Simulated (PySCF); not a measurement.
The aim was a calculation of H5GeSi (SMILES [SiH2][GeH3]), doublet, at a GFN2-xTB geometry with PBE/6-31G*, TDA in PySCF.

Here is a job for PySCF.
```python
from pyscf import gto, scf, dft, tdscf

mol = gto.M(
    atom='''
Si    1.58178151   -0.15271127    0.23030646
Ge   -0.70706462    0.06724412   -0.07025215
H     2.36120287    0.95916663   -0.32059560
H     2.14218053   -1.39861284   -0.29931127
H    -1.50706034   -0.33796656    1.13732684
H    -1.15676716    1.47868770   -0.31507608
H    -1.35842909   -0.71512920   -1.17856543
''',
    basis='6-31g*',
    spin=1,
    verbose=3,
)

mf = dft.UKS(mol)
mf.xc = 'pbe'
mf.max_cycle = 2
mf.kernel()
td = mf.TDA()
td.nstates = 5
td.kernel()
td.analyze()
```

The log (banner, timings and long lists left out):

```
SCF not converged.
SCF energy = -2368.6236669103 after 2 cycles  <S^2> = 0.7520906  2S+1 = 2.0020895

WARN: Ground state SCF is not converged

Excitation energies (eV)
[3.71122922 4.01878125 4.35644267 4.79196714 4.98984594]

** Excitation energies and oscillator strengths **
Excited State   1:      3.71123 eV    334.08 nm  f=0.0035
Excited State   2:      4.01878 eV    308.51 nm  f=0.0025
Excited State   3:      4.35644 eV    284.60 nm  f=0.0274
Excited State   4:      4.79197 eV    258.73 nm  f=0.0009
Excited State   5:      4.98985 eV    248.47 nm  f=0.0201
```

### Question
Why isn't this the intended calculation, and what should change?

### Answer
The response ran on an unconverged SCF. The run doesn't converge: `WARN: Ground state SCF is not converged`. Mend: converge the SCF first.
```diff
 mf.xc = 'pbe'
-mf.max_cycle = 2
 mf.kernel()
```
The mended run converges to -2368.65022 Eh.
